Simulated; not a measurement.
`C1=C[O][Cu-][O+]=C1`, relaxed with RKS PBE-D4/def2-SVP from a rough embedded geometry. The force threshold is 0.03 eV/Å; the program also tests the step.

Total charge 0; spin multiplicity 1.

Start:

```xyz
9

C     0.239   -0.775   -0.309
C    -0.561   -0.104   -1.082
O    -1.064    1.177   -0.741
Cu   -0.754    2.070    0.563
O     0.279    0.958    1.409
C     0.689   -0.195    1.053
H     0.639   -1.748   -0.547
H    -0.803   -0.580   -2.044
H     1.336   -0.803    1.699
```

**Question.** How much energy does the relaxation release, and in how many steps? (Best estimate.)

**Answer.** The program gave: 251.40 kJ/mol, in 7 steps.

**Question.** Which bonds change most? (Estimate.)

**Answer.** The calculation gave: O3–Cu4 from 1.611 to 1.897 Å; Cu4–O5 from 1.738 to 1.897 Å; C2–O3 from 1.418 to 1.286 Å; C1–C6 from 1.548 to 1.420 Å.

**Question.** Give the relaxed structure. (Best estimate.)

**Answer.** The program gave:
```xyz
9

C     0.234   -0.633   -0.184
C    -0.619   -0.018   -1.138
O    -1.205    1.127   -1.101
Cu   -0.705    1.907    0.554
O     0.447    0.924    1.697
C     0.691   -0.178    1.081
H     0.603   -1.631   -0.474
H    -0.813   -0.615   -2.063
H     1.366   -0.882    1.628
```
